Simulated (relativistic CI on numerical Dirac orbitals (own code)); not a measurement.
These numbers are calculated, not measured: Dirac-Coulomb-Breit CI, orbitals from a KLI potential per configuration, model QED (radiative potential, 1s self-energy scaled to tabulated hydrogen-like ionisation energies up to Z = 110 and extrapolated), unscaled Slater integrals (own radial code, finite nucleus).

The strongest absorption lines from the ground level of an ion, among the configurations computed and to levels below about 52400 eV (vacuum wavelength in nm, gf): 0.02571 (7.6e-05), 0.02620 (0.036), 0.02714 (0.058), 0.03224 (0.09), 0.03581 (0.004), 0.03601 (0.26), 0.08938 (0.63), 4.4920 (0.0027).

Q: Which ion is it?
A. Sg CIII
B. Mc CX
C. Mc CXIV
D. Mc CXII

A: D. Mc CXII has 4 electrons and the ground level 2s2 1S_0; the strongest line goes to 2s 2p 1P°_1. The pattern of lines fixes the number of electrons, and along that sequence the line energies rise steadily with the charge (about as its square where n changes within one kind of shell, about linearly where n is kept but much faster in heavy ions where fine structure, which grows about as Z⁴, sets the gap, and irregularly where shells cross), which fixes Z. Configurations outside the model, such as inner-shell arrays, can give stronger lines. At this charge energies of transitions that change n are usually good to better than 1 %, and those within a shell (Δn = 0) to a few per cent.

LS names give the leading component of a level, which can be under half, so a name can repeat, a term be missing and a line seem to break the LS rules.

Run time: the run behind this took 1.4 s on one thread (processor not recorded).
